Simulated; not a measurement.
C2H7NOSi, SMILES `C[SiH2]C(=N)O`. The species carries charge 0 and has multiplicity 1.

Z-matrix (Å, degrees):
```
C
Si 1 1.864
H 1 1.092 2 110.0
H 1 1.092 2 110.9 3 -119.9
H 1 1.092 2 110.9 3 119.7
C 2 1.903 1 110.8 3 -59.3
H 2 1.487 1 112.1 3 -176.8
H 2 1.487 1 111.1 3 61.0
O 6 1.349 2 112.8 1 52.9
N 6 1.266 2 128.1 1 -127.0
H 9 0.970 6 106.5 2 179.7
H 10 1.015 6 111.5 2 0.1
```

What are the harmonic wavenumbers in cm⁻¹ at PBE0-D4/def2-TZVP (finite differences of forces, unscaled)? (An estimate is asked.)

Computed: 48, 137, 153, 257, 413, 446, 499, 634, 670, 709, 716, 766, 870, 884, 902, 945, 1090, 1233, 1278, 1388, 1448, 1451, 1703, 2220, 2226, 3056, 3143, 3146, 3541, 3725.

Is this a minimum?

Yes, all 30 modes are real.

Give the ideal-gas thermochemistry at 298.15 K and 1 bar (rigid rotor, harmonic oscillator; point group C1, symmetry number 1).

Zero-point energy 237.4 kJ/mol; H(298) − E = 258.6 kJ/mol; entropy 346.1 J/(mol·K), of which translation 164.9, rotation 111.2, vibration 70.0; G(298) − E = 155.4 kJ/mol. Modes under 100 cm⁻¹ are hindered rotations or soft bends, so the harmonic entropy is rough.

Rotational constants (cm⁻¹)?

0.2237, 0.08568, 0.07082.

Wall-clock times of runs on this molecule (12 atoms): PBE0-D4/def2-TZVP relaxation, 36 s; PBE0-D4/def2-TZVP vibrational analysis, 2.5 min. They ran on 4 threads of Arm Neoverse V2. The hosts were shared with other jobs. The program was a development build.
